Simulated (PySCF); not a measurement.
BiF3 (SMILES [F][Bi]([F])[F]), singlet, at a GFN2-xTB geometry (such geometries of metal compounds can be far from the true shape) (core potentials on Bi).

Here is a job for PySCF.
```python
from pyscf import gto, scf, dft

mol = gto.Mole()
mol.atom = '''
    Bi    0.002834   -0.004030    0.273107
    F    -1.352636   -1.009807   -0.840693
    F    -0.221867    1.687162   -0.812624
    F     1.548371   -0.640186   -0.865338
'''
mol.basis = 'def2-sv(p)'
mol.ecp = {'Bi': 'def2-sv(p)'}
mol.charge = 0
mol.spin = 0
mol.verbose = 4
mol.build()

mf = dft.RKS(mol)
mf.xc = 'mn15'
mf.kernel()
mf.analyze()
```

**Question.** What does this run give for the HOMO-LUMO gap, number of basis functions, nuclear repulsion energy, dipole moment?

**Answer.** 
The HOMO-LUMO gap is 9.36 eV and the number of basis functions comes out as 68. The nuclear repulsion energy comes out as 206.4719 Eh and the dipole moment is 5.72 D.
